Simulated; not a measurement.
Question: Sg, configuration [Rn] 5f14 6d4 7s2. All-electron calculation, Dirac Kohn-Sham, revPBE, spin-unpolarised, spherical densities, finite nucleus; open shells fill j = l - 1/2 first; Fermi nuclear charge, rms radius 5.97 fm (estimated from 0.836 A^(1/3) + 0.57 fm). Program: a radial shooting solver on a logarithmic mesh with Libxc functionals. Some entries of the table are withheld. Estimate them.

orbital  occ.  eigenvalue (eV)  <r^2> (bohr^2)
1s1/2       2        -165118.1       0.0001705
2s1/2       2        -32670.93             (1)
2p1/2       2        -31738.52        0.001613
2p3/2       4        -23768.14        0.002764
3s1/2       2        -8607.232             (2)
3p1/2       2        -8161.399         0.01410
3p3/2       4        -6258.828         0.02008
3d3/2       4        -5560.596         0.01479
3d5/2       6        -5213.754         0.01633
4s1/2       2        -2372.547             (3)
4p1/2       2        -2159.250             (4)
4p3/2       4        -1629.511             (5)
4d3/2       4        -1295.760         0.09162
4d5/2       6        -1205.457         0.09887
4f5/2       6              (6)         0.08676
4f7/2       8              (7)         0.09001
5s1/2       2        -573.6185          0.2874
5p1/2       2        -481.7692          0.3019
5p3/2       4        -337.4929          0.4067
5d3/2       4        -203.4820          0.4751
5d5/2       6        -182.5136          0.5155
6s1/2       2         -88.6886           1.315
6p1/2       2              (8)           1.577
6p3/2       4              (9)           2.372
5f5/2       6         -30.1606          0.8660
5f7/2       8         -26.4679          0.9188
7s1/2       2          -6.4630           10.52
6d3/2       4          -3.9356           6.324
6d5/2       0          -2.6301           8.026

Answer: 
(1) 2s1/2 <r^2> (bohr^2): 0.002446
(2) 3s1/2 <r^2> (bohr^2): 0.01601
(3) 4s1/2 <r^2> (bohr^2): 0.07237
(4) 4p1/2 <r^2> (bohr^2): 0.07072
(5) 4p3/2 <r^2> (bohr^2): 0.09542
(6) 4f5/2 eigenvalue (eV): -766.0891
(7) 4f7/2 eigenvalue (eV): -740.1775
(8) 6p1/2 eigenvalue (eV): -58.9788
(9) 6p3/2 eigenvalue (eV): -34.0756

Timing: the run behind this took 0.29 s of wall time on one thread (processor not recorded).
